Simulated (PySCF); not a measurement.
C3H6O, charge -1, doublet, geometry from GFN2-xTB (a state made from the parent by changing its charge; the spin is typed, not shown lowest) (in this run its highest filled SCF level lies above zero, so its values depend strongly on the basis, on diffuse functions most of all); CCSD/STO-3G run with PySCF.

A correct input:

The PySCF input:
```python
from pyscf import gto, scf, cc

mol = gto.M(
    atom='''
C    -1.23000776   -0.01815569   -0.70402132
C    -0.02294410    0.16394531    0.20501992
C     1.28866707    0.16312758   -0.56711666
O    -0.05904402   -0.27027316    1.44413418
H    -1.22558377   -0.97844920   -1.26463982
H    -1.27877931    0.78009714   -1.45933864
H    -2.14688240    0.00862961   -0.11403996
H     2.12329948    0.31597875    0.11806931
H     1.48188848   -0.78357711   -1.11747293
H     1.30411841    0.96600290   -1.31894310
''',
    basis='sto-3g',
    charge=-1,
    spin=1,
    verbose=4,
)

mf = scf.UHF(mol)
mf.kernel()

mycc = cc.CCSD(mf)
mycc.kernel()
print('E(CCSD) = %.10f' % mycc.e_tot)
mf.analyze()
```

It converges to -189.53960 Eh.

Edit:
```diff
 mf = scf.UHF(mol)
-mf.kernel()
```

**Question.** What happens when this is run?

**Answer.** The SCF wasn't run ahead of the correlated step. The program accepts it and gives the same energy as the correct input, -189.53960 Eh, so here the slip does no harm.

Edit:
```diff
-mycc = cc.CCSD(mf)
+mycc = cc.CCSD(mf, frozen=8)
 mycc.kernel()
```

**Question.** What does the program do after this edit?

**Answer.** frozen counts orbitals, but it was given the number of core electrons, so the lowest 8 orbitals of each spin are frozen, valence orbitals among them. The run ends without an error, but with the wrong result: -189.44310 Eh against -189.53960 Eh for the correct input (60.55 kcal/mol).

Edit:
```diff
-H    -2.14688240    0.00862961   -0.11403996
+Hh    -2.14688240    0.00862961   -0.11403996
```

**Question.** What happens when this is run?

**Answer.** The element symbol of atom 7 was typed as Hh. The program stops before any SCF cycle: `RuntimeError: Unsupported atom symbol HH`.
